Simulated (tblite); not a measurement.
Compound: CH5B2FS.
SMILES with atom numbers: `[BH2:1][S:2][CH2:3][BH:4][F:5]` (hydrogens: H6, H7 on B1; H8, H9 on C3; H10 on B4)

Computed with GFN2-xTB (tblite), gas phase: L-BFGS steps from a force-field or distance-geometry start until the largest atomic force falls under 0.01 eV/Å.

Geometry at step 6:
```
atom  x, y, z in Å
B1      2.2183    0.4373    0.0756
S2      0.6165    0.8489   -0.4631
C3     -0.5587   -0.5970   -0.3510
B4     -1.9756    0.1017   -0.2979
F5     -2.1791    1.1376    0.4847
H6      2.5829   -0.6387    0.2927
H7      2.9355    1.3488    0.1621
H8     -0.5097   -1.1839   -1.2638
H9     -0.2485   -1.2413    0.4726
H10    -2.8727   -0.2087   -0.9873
```

Q: What forces act on the atoms?

A: 
```
atom  Fx (eV/Å)  Fy (eV/Å)  Fz (eV/Å)
  B1     -0.056     -0.037     -0.052
  S2      0.042      0.186     -0.083
  C3      0.048      0.036     -0.099
  B4     -0.244      0.060      0.286
  F5      0.006     -0.221     -0.024
  H6     -0.098     -0.298      0.145
  H7      0.099      0.094     -0.075
  H8      0.334     -0.042     -0.113
  H9     -0.096      0.240      0.019
 H10     -0.035     -0.017     -0.003
```

The largest, 0.38 eV/Å, acts on B4; the rms over all components is 0.141 eV/Å. The forces sum to zero within rounding, as they must for an isolated molecule in no field.

Q: Give the force on B4 in Eh/bohr and in nN.

A: 0.381 eV/Å ÷ 51.422 = 0.00740 Eh/bohr, and 0.381 eV/Å × 1.602 = 0.61 nN.

Q: How far is this geometry from the end of the optimisation?

A: 0.308 eV above it, and 1.184 Å rms away after alignment. The bonds farthest from their final lengths, with half the difference of the two atoms' forces along the bond (positive lengthens):

```tsv
bond	now (Å)	final (Å)	force along bond (eV/Å)
S2–C3	1.867	1.850	+0.06
B1–H6	1.157	1.168	+0.13
B1–S2	1.739	1.744	-0.01
C3–B4	1.581	1.576	+0.14
C3–H8	1.086	1.090	+0.03
B1–H7	1.163	1.166	+0.10
```

The angle farthest from its final value is B1–S2–C3, 112.2° against 104.3°.

Of the 2 listed bonds off by 0.010 Å or more, this force points towards the final length in 1.

The cost below is that of the whole relaxation. The run took 0.56 s wall on Arm Neoverse V1, one thread, on a shared host.
